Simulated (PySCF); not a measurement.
C₂H₆Mg, singlet, at a GFN2-xTB geometry (such geometries of metal compounds can be far from the true shape); B3LYP/6-31G*, IEF-PCM(water) (PySCF).

A correct input:

The PySCF input:
```python
from pyscf import gto, scf, dft, solvent

mol = gto.Mole()
mol.atom = '''
    Mg    0.431615   -0.023392    0.518941
    C     1.178185    0.225366   -1.455734
    H     1.822531   -0.586221   -1.797527
    H     1.710859    1.163436   -1.619942
    H     0.285946    0.232467   -2.087339
    C    -1.654605   -0.199509    0.884403
    H    -2.013018   -1.088277    0.358809
    H    -2.137504    0.668088    0.427392
    H    -1.989672   -0.263929    1.919297
'''
mol.basis = '6-31g*'
mol.charge = 0
mol.spin = 0
mol.verbose = 4
mol.build()

mf = dft.RKS(mol)
mf.xc = 'b3lyp'
mf = mf.PCM()
mf.with_solvent.method = 'IEF-PCM'
mf.with_solvent.eps = 78.3553
mf.kernel()
```

It converges to -279.88583 Eh.

Edit:
```diff
 mf.with_solvent.method = 'IEF-PCM'
-mf.with_solvent.eps = 78.3553
+mf.with_solvent.eps = 'water'
 mf.kernel()
```

**Question.** What happens when this is run?

**Answer.** Eps was given the solvent's name. The program stops before any SCF cycle: `TypeError: unsupported operand type(s) for -: 'str' and 'float'`.

Edit:
```diff
 mf = mf.PCM()
-mf.with_solvent.method = 'IEF-PCM'
+mf.with_solvent.method = 'IEFPCM-SMD'
 mf.with_solvent.eps = 78.3553
```

**Question.** Predict the outcome of the edited job.

**Answer.** The model's name is misspelt. The program stops before any SCF cycle: `RuntimeError: Unknown implicit solvent model: IEFPCM-SMD`.

Edit:
```diff
 mf.xc = 'b3lyp'
-mf = mf.PCM()
-mf.with_solvent.method = 'IEF-PCM'
-mf.with_solvent.eps = 78.3553
+mf.PCM()
 mf.kernel()
```

**Question.** What does the program do after this edit?

**Answer.** mf.PCM() returns a new object, which wasn't kept. The run ends without an error, but with the wrong result: -279.87049 Eh against -279.88583 Eh for the correct input (9.63 kcal/mol).
